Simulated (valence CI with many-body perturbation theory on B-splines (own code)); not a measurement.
Run record, Rg LXXX

Calculated by configuration interaction combined with many-body perturbation theory (CI+MBPT): four valence electrons over a frozen Dirac-Fock core [Ar] 3d10, radial functions for each j: 11 s, 11 p, 10 d, 8 f, 5 g, 2 h, with the one-electron correlation potential Σ1 (screened to all orders), the two-electron term Σ2, the three-electron term Σ3, Breit, model QED; selected single and double excitations, second order for the rest, scaled by the run's own slope (own B-spline code, finite nucleus).

Command, and the settings that its task file holds:

```sh
python run_cv.py task.json out
```

```
atom Rg  Z=111  mass_number=282  rms_radius_fm=6.0522
core [Ar] 3d10
valence 4s2 4p2
avg = 1
basis = M
breit = 1
cap = 32000
capref = 2000
cscale = 1
de = 0.0
dress = 0
eps = 2e-08
extrap = 1
h = 0.27
hh = 1
l2 = 3
lcore = 6
maxit = 60
n2 = 5
natural = 1
nlev = 150
nno = [5, 5, 5, 4, 2, 1]
nroot = 36
nsp = [6, 6, 5, 4, 3, 1]
pt2 = 1
qed = 1
rpa = 1
s1 = 1
s2 = 1
s3 = 1
screen = 1
tol = 2e-05
whole = 1
```

Q: Roughly how long does this run take on one core of AMD EPYC 7R43 64-Core Processor (Zen 3), and how much memory?

A: 2.2 min on 1 thread of AMD EPYC 7R43 64-Core Processor (Zen 3), on a shared host, peak memory 0.97 GiB.

Log. The first blocks belong to the next ion, which gives the ionisation energy. Fields: 2J, parity (1 odd), roots, reference size, generating configurations, candidates as configurations/state functions, variational space P, stored matrix elements, Davidson steps; e2 is the range of second-order energies in hartree. The first line gives the box (bohr), its intervals, the orbitals and the steps of their self-consistent field. Window is the range of levels sought, series limit the energy at which the first omitted orbital would enter, core excitation an estimate of the first excitation out of the core, left out the lowest levels not solved, and shifts from estimates the range by which levels moved from their first estimate, all in cm⁻¹.

```
rmax 2.9 intervals 56 orbitals 83 references ['4s2 4p2', '4s2 4p 4d', '4s 4p3', '4s2 4p 4f', '4s2 4d2'] scf 3 t 1.4
2J=1 par=1 roots 2 ref 23 generators 2 cand 3192/4642 P 1892/2851 nnz 1.6e+06 it 5
2J=1 par=1 roots 2 ref 23 generators 4 cand 3981/6082 P 2359/3605 nnz 2.4e+06 it 4
   second order: generators 9 cand 4825/7507 e2 -0.00001 -0.00000
reference levels 1207, estimated 672, window 23242681 1/cm; series limit 45601085, core excitation 32230241
2J=0 par=0 roots 11 ref 41 generators 19 cand 31033/57476 P 4367/6399 nnz 2.6e+06 it 6
2J=0 par=0 roots 11 ref 41 generators 27 cand 34988/68410 P 13242/22807 nnz 2.5e+07 it 7
   second order: generators 42 cand 38370/77142 e2 -0.00009 -0.00000
2J=2 par=0 roots 15 ref 81 generators 16 cand 35211/168274 P 2182/6399 nnz 4e+06 it 4
2J=2 par=0 roots 15 ref 81 generators 31 cand 45649/219875 P 9059/31999 nnz 5.8e+07 it 7
   second order: generators 47 cand 48296/242034 e2 -0.00093 -0.00022
2J=4 par=0 roots 23 ref 117 generators 23 cand 36948/259486 P 2290/7211 nnz 5.2e+06 it 6
2J=4 par=0 roots 23 ref 117 generators 40 cand 40784/299307 P 8287/32000 nnz 5.9e+07 it 9
   second order: generators 55 cand 37641/300139 e2 -0.00214 -0.00064
2J=4 par=1 roots 29 ref 149 generators 25 cand 38436/280315 P 2137/7260 nnz 5.5e+06 it 6
2J=4 par=1 roots 29 ref 149 generators 41 cand 40768/298763 P 7897/31998 nnz 5.9e+07 it 9
   second order: generators 59 cand 46310/368798 e2 -0.00271 -0.00084
2J=2 par=1 roots 23 ref 117 generators 26 cand 38996/187359 P 2439/6396 nnz 3.8e+06 it 7
2J=2 par=1 roots 23 ref 117 generators 44 cand 44629/219671 P 9866/31996 nnz 5.3e+07 it 8
   second order: generators 67 cand 60663/325698 e2 -0.00169 -0.00040
2J=6 par=1 roots 26 ref 143 generators 24 cand 38707/306734 P 1936/6664 nnz 4.7e+06 it 6
2J=6 par=1 roots 26 ref 143 generators 40 cand 41078/344011 P 7654/31993 nnz 5.9e+07 it 9
   second order: generators 54 cand 45486/413911 e2 -0.00282 -0.00109
2J=6 par=0 roots 16 ref 100 generators 15 cand 32635/253855 P 1862/7188 nnz 5.6e+06 it 5
2J=6 par=0 roots 16 ref 100 generators 24 cand 36514/293286 P 7085/31998 nnz 6.3e+07 it 10
   second order: generators 38 cand 34349/304519 e2 -0.00178 -0.00081
2J=8 par=0 roots 12 ref 85 generators 14 cand 31787/251674 P 1959/6482 nnz 4.3e+06 it 6
2J=8 par=0 roots 12 ref 85 generators 24 cand 36845/301547 P 7723/31998 nnz 6e+07 it 8
   second order: generators 43 cand 39895/352939 e2 -0.00140 -0.00060
2J=8 par=1 roots 18 ref 114 generators 15 cand 33531/279190 P 1737/6399 nnz 4.4e+06 it 6
...
2J=10 par=1 roots 8 ref 76 generators 20 cand 35533/286985 P 7422/31994 nnz 6.3e+07 it 7
   second order: generators 34 cand 37387/315073 e2 -0.00087 -0.00039
2J=12 par=1 roots 2 ref 41 generators 3 cand 11773/76149 P 1964/6400 nnz 4.7e+06 it 4
2J=12 par=1 roots 2 ref 41 generators 7 cand 23062/161027 P 5488/26018 nnz 6.7e+07 it 5
   second order: generators 14 cand 26325/191031 e2 -0.00011 -0.00007
2J=12 par=0 roots 1 ref 24 generators 3 cand 15029/104383 P 2110/6398 nnz 4.4e+06 it 4
2J=12 par=0 roots 1 ref 24 generators 6 cand 19788/149707 P 4830/19915 nnz 4e+07 it 5
   second order: generators 12 cand 28432/216146 e2 -0.00016 -0.00016
left out: unestimated 28326075, estimated 24721942, shifts from estimates -19 to 84
operators 3.1
```

The Davidson iterations converged.

No measured spectrum was set against this ion. As an estimate, large intervals hold to a few tenths of a per cent, small ones and those within an open d or f shell to about a per cent. Among the levels kept, up to 620 cm⁻¹ of a level comes from second order outside the variational space, and about a tenth of that is noise between levels of different J, which matters for small intervals. The start configuration was taken from a lighter ion of the sequence.

| Property | Result |
| --- | --- |
| Valence energy | -1132.731 hartree |
| Ionisation energy | 7441.4 eV |
| Reference configurations for the orbitals | 4s2 4p2, 4s2 4p 4d, 4s 4p3, 4s2 4p 4f, 4s2 4d2 |
| Radial orbitals | 83 |
| Box radius | 2.9 bohr |
| Largest variational space | 32000 |
| Lowest levels | (4s^2 4p1/2^2) J=0 0.0, (4s^2 4p1/2 4p3/2) J=1 897.5, (4s^2 4p1/2 4p3/2) J=2 904.3, (4s 4p1/2^2 4p3/2) J=2 1105.1, (4s 4p1/2^2 4p3/2) J=1 1129.2, (4s^2 4p1/2 4d3/2) J=2 1188.3, (4s^2 4p1/2 4d3/2) J=1 1223.3, (4s^2 4p1/2 4d5/2) J=2 1369.4, (4s^2 4p1/2 4d5/2) J=3 1371.9, (4s 4p1/2^2 4d3/2) J=1 1398.2, (4s 4p1/2^2 4d3/2) J=2 1405.8, (4s 4p1/2^2 4d5/2) J=3 1574.8, (4s 4p1/2^2 4d5/2) J=2 1589.0, (4s^2 4p1/2 4f5/2) J=3 1674.2 eV |

Levels are named by their leading jj configuration (3d3/2^4 stands for four electrons in 3d with j = 3/2), which in mixed levels can hold well under half, so a name can repeat and another be missing.
